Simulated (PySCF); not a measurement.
Ga2(mu-Cl)2(H)4 (Cl2Ga2H4), SMILES [Cl][GaH2].[GaH2][Cl] (of the two monomers; the molecule is their bridged dimer), neutral, multiplicity 1.

Geometry optimised at B3LYP-D3(BJ)/def2-SVP. The isomer is the one that the SMILES or the coordinates give; other isomers of the formula were not compared.

All values below come from PySCF with TDDFT-CAM-B3LYP/def2-SVPD.

Vertical excitations.  State labels are in the subgroup C2v.

### Question
List the lowest excited states. (The exact figures need the calculation; the answer reports its results.)

### Answer

```csv
state,symmetry,energy (eV),λ (nm),f,main pairs
S1,B1,6.41,194,0.000,HOMO→LUMO 91 %
S2,B2,6.89,180,0.000,HOMO→LUMO+1 87 %
S3,A2,7.05,176,0.000,"HOMO−1→LUMO 71 %, HOMO→LUMO+4 25 %"
S4,A1,7.26,171,0.049,"HOMO→LUMO+2 63 %, HOMO−1→LUMO+1 15 %, HOMO−3→LUMO 13 %"
S5,A2,7.34,169,0.000,HOMO−2→LUMO 95 %
S6,A1,7.60,163,0.000,"HOMO−3→LUMO 75 %, HOMO−1→LUMO+1 13 %"
S7,A2,7.79,159,0.000,HOMO−3→LUMO+1 84 %
S8,A1,7.79,159,0.000,HOMO−4→LUMO 96 %
S9,A1,7.88,157,0.225,"HOMO→LUMO+3 58 %, HOMO−1→LUMO+1 17 %, HOMO→LUMO+2 17 %"
S10,A2,8.06,154,0.000,HOMO−4→LUMO+1 88 %
T1,B1,6.09,204,0,HOMO→LUMO 86 %
T2,B2,6.42,193,0,HOMO→LUMO+1 70 %
T3,A2,6.56,189,0,"HOMO−1→LUMO 66 %, HOMO→LUMO+4 26 %"
T4,A1,6.58,188,0,"HOMO→LUMO+3 25 %, HOMO−1→LUMO+1 25 %, HOMO→LUMO+2 24 %, HOMO→LUMO+5 7 %"
```
Triplets are in the Tamm–Dancoff approximation, which puts them higher than full response would, so one can lie above its singlet here.
